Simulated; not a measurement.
The numbers below are computed, except where a source is named.
Species: Lu LXVII. Configuration: [He] 2s2 2p0.5 3p0.5 (fractional occupations, a model configuration). Level of theory: Dirac Kohn-Sham, PW91, spin-unpolarised, spherical densities, finite nucleus; open shells fill j = l - 1/2 first; Fermi nuclear charge, rms radius 5.37 fm (a radial shooting solver on a logarithmic mesh with Libxc functionals).

Normalised radial functions P(r) = r R(r) (large component), r in bohr:

r	1s1/2	3p1/2
0.000784	1.3190	0.0257
0.0008769	1.4424	0.0290
0.000973	1.5661	0.0324
0.00108	1.6991	0.0363
0.001208	1.8533	0.0410
0.00134	2.0070	0.0461
0.001487	2.1712	0.0519
0.001663	2.3601	0.0590
0.001845	2.5467	0.0667
0.002048	2.7441	0.0754
0.00229	2.9687	0.0863
0.002541	3.1878	0.0979
0.00282	3.4164	0.1114
0.003154	3.6720	0.1281
0.0035	3.9167	0.1461
0.003883	4.1664	0.1668
0.004343	4.4384	0.1926
0.004819	4.6907	0.2203
0.005348	4.9390	0.2522
0.005981	5.1973	0.2917
0.006637	5.4235	0.3338
0.007364	5.6310	0.3818
0.008237	5.8264	0.4408
0.00914	5.9749	0.5029
0.01014	6.0847	0.5726
0.01134	6.1516	0.6566
0.01259	6.1591	0.7430
0.01397	6.1078	0.8373
0.01562	5.9814	0.9470
0.01733	5.7946	1.0552
0.01923	5.5402	1.1674
0.02151	5.1930	1.2893
0.02387	4.8082	1.3993
0.02649	4.3719	1.5005
0.02963	3.8585	1.5920
0.03287	3.3569	1.6519
0.03648	2.8487	1.6778
0.0408	2.3145	1.6560
0.04527	1.8485	1.5779
0.05023	1.4267	1.4340
0.05618	1.0345	1.1961
0.06234	0.7345	0.8936
0.06917	0.4975	0.5141
0.07737	0.3085	0.0290
0.08585	0.1863	-0.4737
0.09526	0.1054	-0.9996
0.1066	0.0527	-1.5521
0.1182	0.0255	-2.0098
0.1312	0.0113	-2.3729
0.1467	0.0042	-2.6182
0.1628	0.0015	-2.6867
0.1807	0.0005	-2.5972
0.2021	0.0001	-2.3428
0.2242	0.0000	-1.9977
0.2488	0.0000	-1.5971
0.2783	0.0000	-1.1618
0.3088	0.0000	-0.7997
0.3426	0.0000	-0.5067
0.3832	0.0000	-0.2800
0.4252	0.0000	-0.1457
0.4718	0.0000	-0.0679
0.5278	0.0000	-0.0261
0.5856	0.0000	-0.0093

1s1/2: eigenvalue -70825 eV, 0 radial nodes, <r> = 0.0193 bohr, 90 % of the charge inside 0.0350 bohr. 3p1/2: eigenvalue -7306.2 eV, 1 radial node at r = 0.0779 bohr, <r> = 0.169 bohr, 90 % of the charge inside 0.252 bohr.

Run time: the calculation behind this took 0.06 s of wall time on one thread (processor not recorded).
